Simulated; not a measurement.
GaMe2Br (C2H6BrGa), relaxed as a singlet with RKS r2SCAN-D4/def2-SVP, starting from the GFN2-xTB geometry. Force threshold 0.02 eV/Å.

Start:

```xyz
10

Ga    0.4729   -0.1391   -0.1099
C    -0.5019    0.7192   -1.6871
H    -0.7511    1.7616   -1.4717
H    -1.4346    0.1931   -1.9065
H     0.1346    0.6904   -2.5772
C    -0.0639   -0.5500    1.8184
H    -0.8564   -1.3025    1.8506
H    -0.4354    0.3448    2.3239
H     0.7995   -0.9327    2.3714
Br    2.6364   -0.7848   -0.6118
```

```
        step   energy (eV)  largest force component (eV/Å)  SCF passes
           1  -124579.6168                           1.117          16
           2  -124579.7215                           0.490          19
3 (rejected)  -124579.7100                           0.615          19
           4  -124579.7334                           0.024          19
           5  -124579.7345                           0.025          19
           6  -124579.7348                           0.006          20
```

Force components are those of the run's own axes.

End:

Cartesian coordinates in Å:
```
Ga 0.508 -0.150 -0.118
C -0.479 0.679 -1.589
H -0.721 1.725 -1.334
H -1.435 0.155 -1.753
H 0.101 0.668 -2.522
C -0.066 -0.515 1.716
H -0.867 -1.273 1.711
H -0.482 0.396 2.178
H 0.764 -0.885 2.333
Br 2.677 -0.800 -0.623
```

By distances, no bond broke or formed. The bond that changes most is Ga1–C6, from 2.04 to 1.96 Å (atoms count from 1).

No frequencies were taken in this run, so the end may be a saddle point.

Hardware: 4 threads of Arm Neoverse V2 on a shared host. Wall time 8.5 s.
